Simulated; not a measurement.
Question: Ionisation of neutral seaborgium, [Rn] 5f14 6d4 7s2, to [Rn] 5f14 6d3 7s2 as the strength of local exchange is varied. Calculated with a radial shooting solver on a logarithmic mesh with Libxc functionals: non-relativistic Kohn-Sham, Slater X-alpha exchange (alpha = 2/3 is LDA exchange), no correlation, spin-polarised, spherical densities, point nucleus; open shells are filled with parallel spins first (spin-orbit coupling, left out, can overturn this in heavy ions); relativity is left out, which matters for an element this heavy.

| alpha | E(Sg) (hartree) | exchange (hartree) | IE (eV) | -e of the level emptied (eV) | <r> of it (bohr) |
|---|---|---|---|---|---|
| 0.646 | -35890.2316 | -509.7796 | 10.255 | 6.238 (6d) | 2.164 |
| 0.667 | -35906.8073 | -526.6041 | 10.539 | 6.493 (6d) | 2.152 |
| 0.901 | -36092.0465 | -715.1477 | 13.911 | 9.562 (6d) | 2.026 |
| 0.925 | -36111.1011 | -734.5963 | 14.277 | 9.900 (6d) | 2.015 |
| 1.022 | -36188.2190 | -813.4109 | 15.798 | 11.309 (6d) | 1.971 |
| x | -36174.6912 | -799.5737 | 15.527 | 11.057 (6d) | 1.978 |

Which alpha was used in the last row?

Answer: alpha = 1.005. NIST Atomic Spectra Database: 7.8 +/- 0.5 eV (semi-empirical). The central value is not met in this range of alpha. Relativity is left out here, which matters for elements this heavy. Open shells are spherical and high-spin; term and fine-structure splittings are not resolved.

Run times: 12 timed runs behind this took 0.29 to 0.33 s of wall time each (median 0.31 s), on one thread (processor not recorded).
